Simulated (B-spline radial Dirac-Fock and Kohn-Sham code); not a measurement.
Neutral uranium: differential elastic cross section for electrons at 200 keV

Method: relativistic (Dirac) partial waves in the static field of the Dirac-Fock atom with Furness-McCarthy exchange, without polarisation or absorption potentials. Computed with a radial finite-basis atomic code.

```
θ (°)  dσ/dΩ (Å²/sr)  Sherman function
    0            634             0.000
    1           41.5             0.000
    2           6.81             0.000
    3           2.04             0.000
    5          0.404             0.000
    7          0.131             0.000
   10         0.0385             0.001
   15        0.00899             0.005
   20        0.00320             0.011
   25        0.00144             0.019
   30       0.000754             0.027
   40       0.000288             0.029
   50       0.000147             0.003
   60       8.80e-05            -0.053
   70       5.83e-05            -0.129
   80       4.13e-05            -0.218
   90       3.05e-05            -0.311
  100       2.33e-05            -0.400
  110       1.83e-05            -0.476
  120       1.48e-05            -0.530
  130       1.23e-05            -0.551
  140       1.04e-05            -0.529
  150       9.15e-06            -0.459
  160       8.31e-06            -0.340
  170       7.83e-06            -0.182
  180       7.68e-06             0.000
```

**Question.** What integrated cross sections go with this distribution?

**Answer.** The total elastic cross section is 0.218 Å², the first transport cross section 0.000677 Å² and the second, weighted with (3/2) sin²θ, 0.00152 Å². The mean deflection is ⟨1 − cos θ⟩ = 0.00310, and 0.047 % of the collisions scatter beyond 90°.

Phase shifts modulo π (rad) for κ = −1 to −5: 1.102, -0.048, -0.573, -0.907, -1.148.
